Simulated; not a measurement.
`CNC1C[SiH2]1` → `C=CCN[SiH3]`  (isomerisation)

Gas-phase electronic energies from the program, PBE0-D4/def2-TZVP geometries. CBS: MP2 limit from def2 TZ/QZ plus the TZ coupled-cluster correction, frozen cores. DFT in def2-TZVPP. One conformer a species, not always the lowest.

`CNC1C[SiH2]1`:

Cartesian coordinates in Å:
```
C -1.506 1.275 -0.445
N -0.639 0.688 0.557
C 0.572 0.148 0.017
C 0.440 -1.261 -0.596
Si 1.462 -1.196 0.941
H -2.395 1.691 0.034
H -1.835 0.499 -1.140
H -1.024 2.070 -1.037
H -0.435 1.356 1.287
H 1.183 0.823 -0.595
H 0.904 -1.425 -1.563
H -0.552 -1.694 -0.509
H 0.889 -1.693 2.208
H 2.935 -1.283 0.841
```

`C=CCN[SiH3]`:

Cartesian coordinates in Å:
```
C -1.368 -1.398 1.701
C -0.763 -1.011 0.587
C 0.530 -0.260 0.548
N 0.426 1.022 -0.124
Si 0.824 1.270 -1.775
H -0.934 -1.197 2.676
H -2.312 -1.930 1.684
H -1.222 -1.214 -0.379
H 1.285 -0.855 0.020
H 0.905 -0.128 1.570
H -0.256 1.632 0.299
H 2.212 0.785 -2.005
H -0.046 0.556 -2.759
H 0.720 2.728 -2.042
```

(1) Is it downhill or uphill in electronic energy at CCSD(T)/CBS, and by how much? (Estimate.)

(2) What do these levels give: PBE0-D4, BHLYP-D4, RPA@PBE/def2-TZVPP, SCS-MP2/def2-QZVPP, MP2/CBS(def2), CCSD/CBS(def2)? (An estimate is asked.)

Largest T1 diagnostic among the species: 0.011.

## Answers

(1) The calculation gave: Downhill: ΔE = -27.8 kcal/mol.

(2) Computed: PBE0-D4 -22.6, BHLYP-D4 -30.6, RPA@PBE/def2-TZVPP -27.8, SCS-MP2/def2-QZVPP -28.9, MP2/CBS(def2) -26.0, CCSD/CBS(def2) -28.7 kcal/mol.

From BLYP to BHLYP (50 % exact exchange), in def2-TZVPP and without D4, ΔE moves by −1.3 kcal/mol. At CCSD(T), def2-SVP lies +1.2 kcal/mol from the extrapolated value and def2-TZVPP −0.1 kcal/mol. In def2-TZVPP, CCSD(T) changes the Hartree–Fock value by +9.3 kcal/mol (the triples alone add +0.9 kcal/mol) and MP2 changes it by +11.1 kcal/mol.

Wall-clock times of runs on species here (14 atoms): PBE0-D4/def2-TZVPP single point (2 runs), 3.8 to 4.2 s each; BHLYP-D4/def2-TZVPP single point (2 runs), 4 to 4.3 s each; CCSD(T)/def2-SVP single point (2 runs), 8 to 9.5 s each; PBE0-D4/def2-TZVP relaxation (2 runs), 38 to 67 s each; PBE0-D4/def2-TZVP vibrational analysis (2 runs), 3.7 to 4.2 min each; CCSD(T)/def2-TZVPP single point (2 runs), 4.8 to 5.4 min each. They ran on 4 threads (processor not recorded). The program was a development build.
